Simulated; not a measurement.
Input (RPA@PBE/def2-TZVPP):

Input:
```yaml
crystal:
  periodic: [false, false, false]
  atoms:
    - {symbol: I, position_ang: [-1.81007967, 0.09986649, 0.02018407]}
    - {symbol: C, position_ang: [-0.01622876, -0.88569024, -0.19891728]}
    - {symbol: I, position_ang: [1.81254116, 0.03414637, 0.01725330]}
    - {symbol: H, position_ang: [-0.03308665, -1.78854005, -0.79067678]}
basis:
  gaussian:
    orbitals: def2-TZVPP
hamiltonian:
  xc: pbe
magnetization: {spin_polarized: true, initial_magnetization: 1}
correlation: {method: rpa, electrons: outside_noble_gas}
```

End of the output:

```
WARN dft: RAYON_NUM_THREADS=1 ignored (pool sized by the plan → 1); use --threads N
Functional definition: PBE
integrals: 0.19 GiB planned
1236 factors; integrals over basis functions are off by at most 7.9e-4 eV
mean field: 0.54 GiB planned
mean field evaluation 1: about -17240.7513 eV, gradient 4.8e1 eV
mean field evaluation 2: about -17240.7493 eV, gradient 4.8e1 eV
mean field evaluation 4: about -17251.3055 eV, gradient 1.5e1 eV
mean field evaluation 8: about -17252.0428 eV, gradient 2.4e-1 eV
mean field evaluation 16: about -17252.0427 eV, gradient 3.0e-4 eV
mean field evaluation 32: about -17234.3890 eV, gradient 1.9e1 eV
mean field -17252.04272143 eV, -634.0008761578 hartree, gradient 8.1e-7 eV, S^2 0.754304; 1 other end points of the search recorded, 0 dependent functions left out
19 core orbitals not correlated
reference -17189.13607706 eV, -631.6890996170 hartree; 10, 9 occupied and 116, 117 virtual orbitals, 1236 factors
Total energy: -17208.85926508 eV, -632.4139134079 hartree
```
